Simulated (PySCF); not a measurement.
**Si2GeH6ClOF**

The system: Si2GeH6ClOF, a small molecule; neutral, singlet. The structure, one conformer, was relaxed in the gas phase by PBE0-D3(BJ)/def2-SVP. No frequency run checks that it is a minimum.

SMILES: [F][Ge]([SiH3])([Cl])[O][SiH3]

```csv
atom,x (Å),y (Å),z (Å)
Ge1,0.284,0.800,0.027
Si2,2.510,0.225,0.615
O3,-0.843,-0.510,0.301
Si4,-2.301,-0.992,-0.364
F5,-0.307,2.141,0.958
Cl6,0.078,1.412,-2.031
H7,2.523,-0.214,2.038
H8,2.927,-0.879,-0.293
H9,3.358,1.432,0.413
H10,-3.208,0.177,-0.558
H11,-2.068,-1.661,-1.678
H12,-2.915,-1.959,0.587
```

Shieldings: GIAO PBE0/pcSseg-1. Shifts are against computed references at the same level: H TMS (σ 31.27 ppm), Si TMS (σ 352.0 ppm). Core levels by delta-SCF with SCAN, pcX-2 on the ionised atom and pcseg-1 elsewhere, spin-free X2C (2p3/2 is the spin-free 2p value less a third of a first-order spin-orbit splitting); from the vacuum level, for chosen atoms.

Question: Give the NMR and core-level values of the distinct atoms.

Answer: 
```csv
atoms,bonded to,σ (ppm),δ (ppm),core level (eV)
Ge1,1 Cl + 1 F + 1 O + 1 Si,1274.6,-,-
Si2,1 Ge + 3 H,446.2,-94.2,2p3/2 107.65
O3,1 Ge + 1 Si,255.9,-,1s 537.82
Si4,1 O + 3 H,384.1,-32.1,2p3/2 107.54
F5,1 Ge,285.4,-,1s 691.34
Cl6,1 Ge,816.6,-,2p3/2 205.75
H7 H8 H9,1 Si,27.41,3.86,-
H10 H11 H12,1 Si,26.20,5.07,-
```

Values are those of this one static structure, with the three H of a rotating XH3 group averaged; atoms that internal rotation interchanges would show their mean in an NMR spectrum.

Question: By CAM-B3LYP/def2-SVPD (TDDFT singlets, Tamm-Dancoff triplets, ionisation by delta-SCF), where does absorption start, and what does vertical ionisation take?

Answer: The lowest singlet lies at 7.21 eV (f 0.240), the lowest triplet at 6.28 eV; vertical ionisation takes 10.99 eV.

Shieldings and excitations lack spin-orbit coupling, which matters at and next to atoms heavier than Zn.

The 3 runs behind this took 3.8 min in all, one thread each of AMD EPYC 9R45 96-Core on a shared host, launched as `OMP_NUM_THREADS=1 python cluster_run.py task.json out`.
